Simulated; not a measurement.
Reactions of CH₇B₂Ga (`CB[BH][GaH2]`).

Isolated molecules relaxed with PBE0-D4/def2-TZVP; ΔE leaves out vibrations. CBS: MP2 limit from def2 TZ/QZ plus the TZ coupled-cluster correction, frozen cores. This one scheme is used for every species. Functionals use def2-TZVPP. Elements past krypton have def2 core potentials. For Ga, I outer-core shells are correlated without core-valence functions, which leaves a few kJ/mol of doubt a bond. Scalar relativity is left out up to krypton. Each species was taken in one conformer, which may not be the lowest. Close contacts that the SMILES don't draw, and that count in the energies: H···Ga 2.00 Å in `CB/N=[CH]\[GaH2]`; I···B 2.59 Å in `[GaH2][BH][SiH2]I`.

| reaction | r2SCAN-D4 (kJ/mol) | PBE0-D4 (kJ/mol) | MP2/CBS(def2) (kJ/mol) |
| --- | --- | --- | --- |
| `CB[BH][GaH2]` + `C[SiH2]O[SiH3]` → `CBBC` + `[SiH3]O[SiH2][GaH2]` | 10 | 4 | 11 |
| `CB[BH][GaH2]` + NH₃ → `CBBN` + `[GaH3]` | -105 | -107 | -112 |
| `CB[BH][GaH2]` + acetonitrile → `N#CC[BH][GaH2]` + `BC` | 25 | 22 | 6 |
| `CB[BH][GaH2]` + `C=NBC` → `CB/N=[CH]\[GaH2]` + `BBC` | 82 | 82 | 65 |
| `CB[BH][GaH2]` + HCl → `Cl[BH][GaH2]` + `BC` | -65 | -66 | -83 |
| `CB[BH][GaH2]` + `NBN` → `CBNBN` + `[BH2][GaH2]` | -96 | -97 | -113 |
| `CB[BH][GaH2]` + `FC[SiH2]I` → `CBCF` + `[GaH2][BH][SiH2]I` | -20 | -27 | -34 |
| `CB[BH][GaH2]` + CH₃OH → `CBBOC` + `[GaH3]` | -108 | -107 | -115 |
| `CB[BH][GaH2]` + `OCCBF` → `FBC[CH2][GaH2]` + `CBBO` | -162 | -163 | -186 |
| `CB[BH][GaH2]` + `C[SiH](N)N` → `CB[SiH](N)N` + `C[BH][GaH2]` | 59 | 53 | 53 |

Problem. Give the CCSD(T)/CBS values in the same order. (An estimate is asked.)

Solution. The calculation gave: 10, -108, 11, 68, -76, -110, -26, -112, -174, 51 kJ/mol.

Largest T1 diagnostic: 0.014, for `C=NBC`.

Wall-clock times of runs on species here (2 to 14 atoms): PBE0-D4/def2-TZVPP single point (29 runs), 0.2 to 6.5 s each; PBE0-D4/def2-TZVP vibrational analysis (27 runs), 1.5 s to 9.6 min each. They ran on 2 to 4 threads of various AMD EPYC, Arm Neoverse and Intel Xeon processors (where recorded). Some hosts were shared with other jobs. The program was a development build.
